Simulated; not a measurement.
Reactions of CH6F2SiSn, SMILES `[CH3][SnH]([F])[SiH2]F`.

Calculated with an electronic-structure code (gas phase, PBE0-D4/def2-TZVP geometries, no zero-point term in ΔE). CBS: MP2 limit from def2 TZ/QZ plus the TZ coupled-cluster correction, frozen cores. This one scheme is used for every species. Elements past krypton have def2 core potentials. For Sn outer-core shells are correlated without core-valence functions, which leaves a few kJ/mol of doubt a bond. One conformer a species, not always the lowest.

Q: Order these by ΔE at CCSD(T)/CBS, lowest first. (An estimate is asked.)
A. `[CH3][SnH]([F])[SiH2]F` + `CO[SiH2]S` → `CO[SiH2]S[SiH2]F` + `[CH3][SnH2][F]`
B. `[CH3][SnH]([F])[SiH2]F` + H₂ → `[CH3][SnH2][F]` + `F[SiH3]`
C. `[CH3][SnH]([F])[SiH2]F` + `CCOC=O` → `CC[O][SnH]([CH3])[F]` + `O=C[SiH2]F`
D. `[CH3][SnH]([F])[SiH2]F` + `C=CCO` → `OC[SiH2]F` + `C=[CH][SnH]([CH3])[F]`
E. `[CH3][SnH]([F])[SiH2]F` + `[CH3][Al]([NH2])[OH]` → `[CH3][Al]([OH])[SiH2]F` + `[CH3][SnH]([NH2])[F]`
F. `[CH3][SnH]([F])[SiH2]F` + `[SiH3]CBS` → `F[SiH2]BC[SiH3]` + `[CH3][SnH]([F])[SH]`
G. `[CH3][SnH]([F])[SiH2]F` + `BO[SiH2]B` → `[CH3][SnH2][SiH2]F` + `B[SiH2]OBF`
H. `[CH3][SnH]([F])[SiH2]F` + `C#CO` → `C#[C][SnH]([CH3])[F]` + `O[SiH2]F`

A: H (-226.7 kJ/mol), G (-94.4 kJ/mol), A (-59.0 kJ/mol), B (-3.8 kJ/mol), D (+14.7 kJ/mol), C (+46.8 kJ/mol), F (+55.7 kJ/mol), E (+106.1 kJ/mol).

Largest T1 diagnostic: 0.014, for `CCOC=O`.

Wall-clock times of runs on species here (2 to 15 atoms): PBE0-D4/def2-TZVP relaxation (24 runs), 0.15 to 91 s each on 2 to 4 threads, plus one NVIDIA H100 GPU for 4 of the runs; PBE0-D4/def2-TZVP vibrational analysis (18 runs), 0.15 s to 3.5 min each on 2 to 4 threads, plus one NVIDIA H100 GPU for one of the runs. They ran on various AMD EPYC and Arm Neoverse processors (where recorded). Some hosts and some GPUs were shared, and the program was a development build.
